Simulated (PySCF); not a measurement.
From one molecule to another.

First species: C₆H₅NP₂.
SMILES: `Cc1cpcpc1C#N`

Second species: C4H12NPSi.
InChI=1S/C4H12NPSi/c1-3-4-5(2)7-6/h3H,1,4,6-7H2,2H3

Levels: CAM-B3LYP/def2-SVPD for dipole moment, HOMO energy, LUMO energy, HOMO–LUMO gap, static isotropic polarisability and electronic spatial extent ⟨r²⟩ about the centre of nuclear charge; TDDFT CAM-B3LYP/def2-SVPD for lowest singlet excitation; TDA CAM-B3LYP/def2-SVPD for lowest triplet excitation (Tamm–Dancoff); GFN2-xTB for rotational constant A and rotational constant C. Geometries: GFN2-xTB. Each structure is a single optimised conformer of the isolated species, non-relativistic unless stated; the electronic structure was computed with PySCF and density fitting.

Dipoles, sizes and rotational constants follow the conformer. The torsions of the flexible species, by atom-mapped SMILES:
- `[CH2:1]=[CH:2][CH2:3][N:4]([CH3:5])[SiH2:6][PH2:7]`: C1–C2–C3–N4 -121°, C2–C3–N4–C5 -80°, C3–N4–Si6–P7 31°, H–P7–Si6–N4 -96°, H–P7–Si6–N4 171°

(1) Which of the two has the higher T1 energy, and by how much?

(2) Which has the higher rotational constant C?

(3) Which of the two has the higher static isotropic polarisability, and by how much?

(4) Which of the two has the higher S1 energy, and by how much?

(5) Which of the two has the higher HOMO–LUMO gap, and by how much?

(6) Which of the two has the higher rotational constant A, and by how much?

(7) Which has the higher LUMO energy?

(8) Which of the two has the higher HOMO energy, and by how much?

Answers

(1) The second: 4.48 eV against 2.66 eV, a difference of 1.82 eV.

(2) The second: 0.926 GHz against 0.684 GHz, a difference of 0.242 GHz.

(3) The first: 123.6 au against 108.3 au, a difference of 15.3 au.

(4) The second: 5.69 eV against 4.00 eV, a difference of 1.69 eV.

(5) The second: 8.80 eV against 6.81 eV, a difference of 1.99 eV.

(6) The first: 2.028 GHz against 1.900 GHz, a difference of 0.128 GHz.

(7) The second: 1.04 eV against -1.94 eV, a difference of 2.98 eV.

(8) The second: -7.76 eV against -8.75 eV, a difference of 0.99 eV.

On the first: The 8 singlets span 4.00 to 5.60 eV, and their oscillator strengths add up to 0.83. S1 lies 2.81 eV below the HOMO–LUMO gap; its leading configuration is HOMO−1→LUMO, weight 0.98.

On the second: No computed singlet falls in the visible range (750 to 380 nm, 1.65 to 3.26 eV); S1 lies 2.43 eV above its blue end.

Timing: of two timed runs behind this (TDDFT CAM-B3LYP/def2-SVPD; inputs of 14 to 19 atoms), the shorter took 1.9 min of wall time and the longer 2.4 min, on one thread of Arm Neoverse N1 (where recorded). Some hosts were shared with other jobs.
